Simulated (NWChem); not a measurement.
# AlNH5F; SMILES of its parts N.[F][AlH2]

```xyz
8

Al    -0.6408     0.2986     0.0004
H     -1.4150     0.1862     1.3950
H     -1.4133     0.1852    -1.3952
F      0.7183     1.3056     0.0009
N      0.4152    -1.4694     0.0018
H      1.0161    -1.5254    -0.8227
H     -0.1788    -2.3000     0.0073
H      1.0227    -1.5193     0.8217
```
Atoms are numbered in this order, from 1.

Computed with NWChem. The geometry was optimised at PBE0/def2-SVP. Atomic charges in e: unrestrained fits to the electrostatic potential beside Mulliken populations; buried atoms are poorly determined by the fit.

Estimate the computed values for B3LYP/def2-SVP. Quantities: ESP Al1; Mulliken Al1; ESP F4; Mulliken F4; ESP N5; Mulliken N5; relative RMS misfit of the potential (%).

The ESP Al1 is 0.79 and the Mulliken Al1 is 0.65. The ESP F4 is -0.46, the Mulliken F4 comes out as -0.44 and the ESP N5 is -0.42. The Mulliken N5 is -0.20 and the relative RMS misfit of the potential (%) comes out as 14.
